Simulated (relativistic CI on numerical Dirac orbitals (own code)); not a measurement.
## Level scheme of No52+

Method of calculation: Dirac-Coulomb-Breit CI, KLI orbitals optimised for each configuration, model QED (radiative potential, 1s self-energy scaled to tabulated hydrogen-like ionisation energies), unscaled Slater integrals (own radial code, finite nucleus).

CI space (outside the closed core [Ar] 3d10): 4s²4p⁶4d¹⁰4f⁴, 4s²4p⁶4d⁹4f⁵, 4s²4p⁶4d¹⁰4f³5s, 4s²4p⁵4d¹⁰4f⁵, 4s²4p⁶4d¹⁰4f³5p, 4s²4p⁶4d¹⁰4f²5s², 4s4p⁶4d¹⁰4f⁵, 4s²4p⁶4d⁹4f⁴5s, 4s²4p⁶4d¹⁰4f²5s5p, 4s²4p⁶4d¹⁰4f³5d, 4s²4p⁶4d⁹4f³5s², 4s²4p⁶4d¹⁰4f²5p², 4s²4p⁶4d¹⁰4f²5s5d, 4s²4p⁶4d¹⁰4f³5f, 4p⁶4d¹⁰4f⁶, 4s²4p⁶4d¹⁰4f²5p5d, 4s²4p⁶4d¹⁰4f³5g, 4s²4p⁶4d¹⁰4f³6s, 4s²4p⁵4d¹⁰4f³5s², 4s²4p⁶4d¹⁰4f³6d. Levels of other configurations are missing.

The lowest level is 4s²4p⁶4d¹⁰4f⁴ ³H4, with 39 % of that term; Hund's rules for 4s²4p⁶4d¹⁰4f⁴ give ⁵I with J = 4, of which the calculation keeps J, while another term leads.

```tsv
No.	Configuration	Term	J	E (cm⁻¹)	%	Next component (%)	jj configuration (%)
1	4s²4p⁶4d¹⁰4f⁴	³H	4	0	39	39 ⁵I	4f5/2^4 (95)
2	4s²4p⁶4d¹⁰4f⁴	³F	2	55298	38	17 ³D	4f5/2^4 (98)
3	4s²4p⁶4d¹⁰4f⁴	³P	0	172804	59	29 ⁵D	4f5/2^4 (97)
4	4s²4p⁶4d¹⁰4f⁴	⁵I	5	173197	68	26 ³H	4f5/2^3 4f7/2 (96)
5	4s²4p⁶4d¹⁰4f⁴	⁵I	4	205356	35	19 ³G	4f5/2^3 4f7/2 (94)
6	4s²4p⁶4d¹⁰4f⁴	⁵F	1	218315	59	34 ³D	4f5/2^3 4f7/2 (99)
7	4s²4p⁶4d¹⁰4f⁴	³K	6	220615	43	29 ⁵I	4f5/2^3 4f7/2 (92)
8	4s²4p⁶4d¹⁰4f⁴	³L	7	229031	37	34 ³K	4f5/2^3 4f7/2 (96)
9	4s²4p⁶4d¹⁰4f⁴	³G	3	233181	46	23 ⁵F	4f5/2^3 4f7/2 (99)
10	4s²4p⁶4d¹⁰4f⁴	³M	8	234595	33	26 ¹L	4f5/2^3 4f7/2 (98)
11	4s²4p⁶4d¹⁰4f⁴	⁵G	2	237235	40	16 ³D	4f5/2^3 4f7/2 (98)
12	4s²4p⁶4d¹⁰4f⁴	⁵G	3	244705	37	31 ³F	4f5/2^3 4f7/2 (99)
13	4s²4p⁶4d¹⁰4f⁴	³P	2	256244	30	21 ⁵S	4f5/2^3 4f7/2 (96)
14	4s²4p⁶4d¹⁰4f⁴	³I	5	276916	24	24 ³G	4f5/2^3 4f7/2 (95)
15	4s²4p⁶4d¹⁰4f⁴	³F	4	310274	28	24 ¹G	4f5/2^3 4f7/2 (94)
16	4s²4p⁶4d¹⁰4f⁴	⁵D	1	335732	60	39 ³P	4f5/2^3 4f7/2 (98)
17	4s²4p⁶4d¹⁰4f⁴	⁵G	4	355926	23	19 ³H	4f5/2^3 4f7/2 (83)
18	4s²4p⁶4d¹⁰4f⁴	³H	6	361135	30	23 ¹I	4f5/2^3 4f7/2 (90)
19	4s²4p⁶4d¹⁰4f⁴	⁵I	6	377765	55	29 ³K	4f5/2^2 4f7/2^2 (91)
20	4s²4p⁶4d¹⁰4f⁴	³G	5	384207	26	22 ³H	4f5/2^3 4f7/2 (78)
21	4s²4p⁶4d¹⁰4f⁴	⁵D	2	388151	37	15 ³F	4f5/2^3 4f7/2 (79)
22	4s²4p⁶4d¹⁰4f⁴	³F	3	388315	25	24 ⁵D	4f5/2^3 4f7/2 (83)
23	4s²4p⁶4d¹⁰4f⁴	⁵I	7	402895	49	34 ³L	4f5/2^2 4f7/2^2 (93)
24	4s²4p⁶4d¹⁰4f⁴	³M	8	415101	39	31 ³K	4f5/2^2 4f7/2^2 (95)
25	4s²4p⁶4d¹⁰4f⁴	³H	4	423632	27	20 ⁵F	4f5/2^2 4f7/2^2 (96)
26	4s²4p⁶4d¹⁰4f⁴	³G	5	427245	18	18 ⁵I	4f5/2^2 4f7/2^2 (92)
27	4s²4p⁶4d¹⁰4f⁴	⁵F	2	432397	57	33 ¹D	4f5/2^2 4f7/2^2 (98)
28	4s²4p⁶4d¹⁰4f⁴	³G	3	435914	44	27 ⁵F	4f5/2^2 4f7/2^2 (98)
29	4s²4p⁶4d¹⁰4f⁴	³P	1	445919	62	25 ⁵F	4f5/2^2 4f7/2^2 (98)
30	4s²4p⁶4d¹⁰4f⁴	⁵S	2	450155	40	22 ¹D	4f5/2^2 4f7/2^2 (91)
31	4s²4p⁶4d¹⁰4f⁴	³M	9	450174	73	27 ³L	4f5/2^2 4f7/2^2 (100)
32	4s²4p⁶4d¹⁰4f⁴	³L	8	454403	60	34 ¹L	4f5/2^2 4f7/2^2 (98)
33	4s²4p⁶4d¹⁰4f⁴	³F	4	460275	44	17 ⁵F	4f5/2^2 4f7/2^2 (96)
34	4s²4p⁶4d¹⁰4f⁴	³P	0	466423	90	9 ⁵D	4f5/2^2 4f7/2^2 (98)
35	4s²4p⁶4d¹⁰4f⁴	³H	5	468151	40	24 ³I	4f5/2^2 4f7/2^2 (93)
36	4s²4p⁶4d¹⁰4f⁴	³I	6	469701	50	30 ³H	4f5/2^2 4f7/2^2 (97)
37	4s²4p⁶4d¹⁰4f⁴	³F	2	471852	39	29 ⁵G	4f5/2^2 4f7/2^2 (98)
38	4s²4p⁶4d¹⁰4f⁴	³I	7	480744	38	32 ¹K	4f5/2^2 4f7/2^2 (96)
39	4s²4p⁶4d¹⁰4f⁴	³D	3	482188	38	37 ³F	4f5/2^2 4f7/2^2 (91)
40	4s²4p⁶4d¹⁰4f⁴	⁵G	4	482361	28	19 ¹G	4f5/2^2 4f7/2^2 (83)
41	4s²4p⁶4d¹⁰4f⁴	¹I	6	488920	34	32 ³H	4f5/2^2 4f7/2^2 (91)
42	4s²4p⁶4d¹⁰4f⁴	¹N	10	499141	54	46 ³M	4f5/2^2 4f7/2^2 (97)
43	4s²4p⁶4d¹⁰4f⁴	³H	4	512411	39	27 ³F	4f5/2^2 4f7/2^2 (98)
44	4s²4p⁶4d¹⁰4f⁴	³K	6	519129	40	32 ⁵G	4f5/2^2 4f7/2^2 (94)
45	4s²4p⁶4d¹⁰4f⁴	³H	5	520519	27	27 ³I	4f5/2^2 4f7/2^2 (87)
46	4s²4p⁶4d¹⁰4f⁴	³H	5	531495	34	15 ³G	4f5/2^2 4f7/2^2 (85)
47	4s²4p⁶4d¹⁰4f⁴	⁵D	2	535871	45	21 ³F	4f5/2^2 4f7/2^2 (92)
48	4s²4p⁶4d¹⁰4f⁴	³G	4	536406	53	22 ³H	4f5/2^2 4f7/2^2 (95)
49	4s²4p⁶4d¹⁰4f⁴	³G	3	538772	47	28 ³F	4f5/2^2 4f7/2^2 (91)
50	4s²4p⁶4d¹⁰4f⁴	⁵D	3	542077	37	32 ³F	4f5/2^2 4f7/2^2 (90)
51	4s²4p⁶4d¹⁰4f⁴	¹L	8	546736	52	44 ³K	4f5/2^2 4f7/2^2 (99)
52	4s²4p⁶4d¹⁰4f⁴	⁵D	0	556152	57	26 ¹S	4f5/2^2 4f7/2^2 (94)
53	4s²4p⁶4d¹⁰4f⁴	³K	7	558385	58	39 ³I	4f5/2^2 4f7/2^2 (97)
54	4s²4p⁶4d¹⁰4f⁴	³H	5	583639	44	22 ³G	4f5/2^2 4f7/2^2 (87)
55	4s²4p⁶4d¹⁰4f⁴	³F	3	586613	31	30 ³G	4f5/2^2 4f7/2^2 (90)
56	4s²4p⁶4d¹⁰4f⁴	¹I	6	587229	44	31 ³I	4f5/2^2 4f7/2^2 (93)
57	4s²4p⁶4d¹⁰4f⁴	³G	4	594948	32	25 ³F	4f5/2^2 4f7/2^2 (90)
58	4s²4p⁶4d¹⁰4f⁴	³K	7	596924	48	37 ⁵I	4f5/2 4f7/2^3 (94)
59	4s²4p⁶4d¹⁰4f⁴	³P	2	602323	37	25 ³D	4f5/2^2 4f7/2^2 (88)
60	4s²4p⁶4d¹⁰4f⁴	⁵I	8	612730	46	24 ¹L	4f5/2 4f7/2^3 (92)
61	4s²4p⁶4d¹⁰4f⁴	³P	1	612743	50	35 ³D	4f5/2^2 4f7/2^2 (89)
62	4s²4p⁶4d¹⁰4f⁴	³G	4	634332	34	26 ³H	4f5/2^2 4f7/2^2 (55)
63	4s²4p⁶4d¹⁰4f⁴	³F	2	646330	42	27 ³P	4f5/2 4f7/2^3 (57)
64	4s²4p⁶4d¹⁰4f⁴	³H	6	652821	55	20 ³I	4f5/2 4f7/2^3 (68)
65	4s²4p⁶4d¹⁰4f⁴	³L	9	653659	73	27 ³M	4f5/2 4f7/2^3 (100)
66	4s²4p⁶4d¹⁰4f⁴	³I	5	659649	25	22 ⁵F	4f5/2 4f7/2^3 (94)
67	4s²4p⁶4d¹⁰4f⁴	³D	1	660744	56	27 ³P	4f5/2 4f7/2^3 (97)
68	4s²4p⁶4d¹⁰4f⁴	³F	3	663615	40	36 ³D	4f5/2 4f7/2^3 (97)
69	4s²4p⁶4d¹⁰4f⁴	³H	4	663726	32	22 ³G	4f5/2 4f7/2^3 (66)
70	4s²4p⁶4d¹⁰4f⁴	³F	2	680119	42	36 ³P	4f5/2 4f7/2^3 (51)
```

Energies count from the lowest computed level. Filled j subshells are mostly left out of the jj labels.

The mean weight of the leading LS term, summed over parents, in these 70 levels is 43 %, and that of the leading jj configuration (from the same eigenvectors) 91 %, so jj coupling describes them better and the LS labels are nominal.

At this charge energies of transitions that change n are usually good to better than 1 %, and those within a shell (Δn = 0) to a few per cent.

LS names give the leading component of a level, which can be under half, so a name can repeat, a term be missing and a line seem to break the LS rules.

Time and hardware: the calculation behind this needed 13 s on one thread (processor not recorded).
